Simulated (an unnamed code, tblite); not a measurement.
Forces on Ir2(CO)8 unbridged (Ir2C8O8) at its PBE-D4/def2-SVP geometry. The state is a singlet with charge 0.

In the def2 sets Ir takes a core potential; there is no spin–orbit coupling. The xTB rows come from tblite. Single mean-field runs in def2-TZVP are fitted with def2-universal-jkfit.

GFN1-xTB (tblite), largest force 3.13 eV/Å:

```xyz
18
positions Å, forces eV/Å
C     0.695    2.070    1.931    0.985    2.806    0.980
C    -1.733    0.876    0.967   -2.076    0.888    0.514
C    -0.437   -1.018    2.696   -0.809   -2.085    2.191
C     1.847   -0.414    1.061    2.139   -0.630    0.624
C     1.460   -1.096   -2.271    2.429   -1.261   -1.516
C    -1.718    0.043   -2.354   -2.605    0.541   -1.648
C    -0.692   -1.972   -0.584   -0.781   -2.179   -0.061
C     0.578    1.510   -1.447    0.716    1.920   -1.077
Ir    0.078    0.318    1.397   -0.023   -0.097   -0.429
Ir   -0.078   -0.318   -1.398    0.024    0.097    0.427
O     1.053    3.094    2.340   -0.900   -2.570   -0.979
O    -2.819    1.222    0.757    2.855   -0.935    0.451
O    -0.725   -1.756    3.542    0.730    1.875   -2.080
O     2.912   -0.842    0.907   -2.813    1.107    0.303
O     2.333   -1.564   -2.874   -2.205    1.167    1.466
O    -2.660    0.226   -3.005    2.374   -0.473    1.587
O    -1.064   -2.977   -0.143    0.985    2.671   -1.060
O     0.969    2.598   -1.524   -1.026   -2.843    0.307
```

GFN2-xTB (tblite), largest force 1.79 eV/Å:

```
C 0.586 1.651 0.344
C -0.486 0.233 0.223
C -0.507 -1.327 1.081
C 0.513 -0.127 0.249
C 1.492 -0.710 -0.670
C -1.571 0.387 -0.750
C -0.191 -0.539 -0.116
C 0.164 0.432 -0.357
Ir -0.010 -0.042 -0.184
Ir 0.010 0.041 0.183
O -0.487 -1.388 -0.489
O 1.184 -0.374 0.243
O 0.400 1.030 -1.088
O -1.161 0.471 0.182
O -1.201 0.625 0.753
O 1.289 -0.267 0.819
O 0.405 1.092 -0.494
O -0.427 -1.188 0.071
```

PBE-D4/def2-TZVP (unnamed code), largest force 0.56 eV/Å:

```
C 0.096 0.279 0.162
C -0.309 0.123 0.045
C -0.072 -0.179 0.275
C 0.314 -0.100 0.061
C 0.223 -0.133 -0.212
C -0.248 0.035 -0.225
C -0.114 -0.315 0.023
C 0.108 0.291 -0.128
Ir -0.005 -0.019 -0.084
Ir 0.005 0.019 0.084
O -0.155 -0.446 -0.204
O 0.523 -0.171 0.082
O 0.122 0.311 -0.392
O -0.516 0.203 0.055
O -0.373 0.207 0.286
O 0.407 -0.072 0.307
O 0.181 0.490 -0.194
O -0.188 -0.521 0.056
```

Wall-clock times with 18 atoms in the input: PBE-D4/def2-TZVP single point in the unnamed code, 4.6 s on one NVIDIA H100 GPU, with 2 threads of AMD EPYC 7R13. The times give a sense of scale. The hosts and some GPUs were shared, so the times are rough. The unnamed code was a development build.
